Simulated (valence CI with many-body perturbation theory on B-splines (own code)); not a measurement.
Hs⁵⁸⁺: magnetic and hyperfine properties of the levels

Computed by valence CI with perturbative core correlation (CI+MBPT): four valence electrons over a frozen Dirac-Fock core [Kr] 4d10, a basis of 7 s, 7 p, 7 d, 7 f, 4 g, 2 h functions for each j, with the one-electron correlation potential Σ1, the two-electron term Σ2, the three-electron term Σ3, Breit, model QED; selected CI, second order for the rest, scaled by the run's own slope (own B-spline code, finite nucleus).

No measured spectrum was set against this ion. As an estimate, large intervals hold to a few tenths of a per cent, small ones and those within an open d or f shell to about a per cent. The list stops below the first excitations out of the core. The start configuration was taken from a lighter ion of the sequence.

A/g_I is the dipole constant over the nuclear g factor μ/I (μ in nuclear magnetons, uniformly magnetised nucleus), B/Q the quadrupole constant per barn. Both hold the static response of the core; the bare values leave it out. Large factors of s and p1/2 electrons are usually good to 5 to 10 %; those of open d and f shells near neutrality can be off by tens of per cent, and small factors of p3/2, d and f electrons come from cancelling terms and can be off by a factor of two or in sign, in half-filled shells by more. B is blank for J = 1/2, where it vanishes, and for nearly pure S terms. Energies count from the lowest level. Levels with J = 0 are left out.

Levels are named by their leading jj configuration (3d3/2^4 stands for four electrons in 3d with j = 3/2), which in mixed levels can hold well under half, so a name can repeat and another be missing. Letters in brackets count levels of one name in rising energy.

```tsv
Level	E (cm⁻¹)	g	A/g_I (MHz)	A/g_I bare	B/Q (MHz/b)	B/Q bare
(4f5/2^4) J=4	0	0.791	25700	25100	-20600	-18700
(4f5/2^4) J=2	56062	0.849	24700	24600	17000	15500
(4f5/2^3 4f7/2) J=5 [a]	252560	0.946	19600	19800	-14400	-13100
(4f5/2^3 4f7/2) J=4 [a]	284030	0.941	20600	21000	-18600	-16700
(4f5/2^3 4f7/2) J=1 [a]	298800	0.276	48400	45500	3880	3450
(4f5/2^3 4f7/2) J=6 [a]	304440	0.959	19500	19800	41.2	-105
(4f5/2^3 4f7/2) J=7	311300	0.974	19100	19600	14300	12600
(4f5/2^3 4f7/2) J=3 [a]	314110	0.936	20900	21300	-18200	-16300
(4f5/2^3 4f7/2) J=8	315900	0.986	18800	19400	29000	25600
(4f5/2^3 4f7/2) J=2 [a]	318190	0.784	26700	26200	-8120	-7140
(4f5/2^3 4f7/2) J=3 [b]	326030	1.070	14700	15600	20900	18800
(4f5/2^3 4f7/2) J=2 [b]	340610	1.272	7510	9540	-8400	-7940
(4f5/2^3 4f7/2) J=5 [b]	361860	1.037	16500	17300	4560	3600
(4f5/2^3 4f7/2) J=4 [b]	395950	1.097	14000	15100	26400	23500
(4f5/2^3 4f7/2) J=1 [b]	422990	1.491	-4120	-1510	6980	6180
(4f5/2^3 4f7/2) J=4 [c]	451020	1.062	15600	16500	8460	7440
(4f5/2^3 4f7/2) J=6 [b]	451860	1.034	16900	17700	29800	26400
(4f5/2^3 4f7/2) J=5 [c]	483550	1.079	15500	16600	46700	41900
(4f5/2^3 4f7/2) J=3 [c]	484310	1.119	13000	14100	4640	3960
(4f5/2^3 4f7/2) J=2 [c]	485660	1.222	8060	9590	21400	19300
(4f5/2^2 4f7/2^2) J=6 [a]	535250	1.019	16400	16900	-7860	-7180
(4f5/2^2 4f7/2^2) J=7 [a]	564910	1.042	16000	16800	2860	2330
(4f5/2^2 4f7/2^2) J=8 [a]	576880	1.052	15900	16700	14600	12600
(4f5/2^2 4f7/2^2) J=4 [a]	584360	0.993	18500	19100	-18100	-16100
(4f5/2^2 4f7/2^2) J=5 [a]	586150	1.076	14100	14900	-7090	-6630
(4f5/2^2 4f7/2^2) J=2 [a]	593720	0.978	18700	19100	3250	2750
(4f5/2^2 4f7/2^2) J=3 [a]	597810	0.960	19200	19500	-13800	-12300
(4f5/2^2 4f7/2^2) J=1 [a]	609020	1.002	18200	18900	-2450	-2270
(4f5/2^2 4f7/2^2) J=2 [b]	611710	1.320	3780	5720	2440	2170
(4f5/2^2 4f7/2^2) J=9	612570	1.028	16700	17400	41500	37000
(4f5/2^2 4f7/2^2) J=8 [b]	618590	1.007	17400	18000	22000	19900
(4f5/2^2 4f7/2^2) J=4 [b]	622940	1.200	8900	10300	5160	4200
(4f5/2^2 4f7/2^2) J=6 [b]	633400	1.024	16900	17500	236	184
(4f5/2^2 4f7/2^2) J=5 [b]	633660	1.028	17200	18000	-5630	-5040
(4f5/2^2 4f7/2^2) J=2 [c]	635300	0.721	30300	29600	1560	1670
(4f5/2^2 4f7/2^2) J=4 [c]	638750	1.083	13100	13800	17100	15400
(4f5/2^2 4f7/2^2) J=3 [b]	644660	1.150	10700	11800	10800	9740
(4f5/2^2 4f7/2^2) J=7 [b]	645200	1.030	17000	17800	13300	11900
```

Time and hardware: the calculation behind this took 2.2 min of wall time on one thread of Intel Xeon at 2.3 GHz. The host was shared with other jobs, which can slow a run.
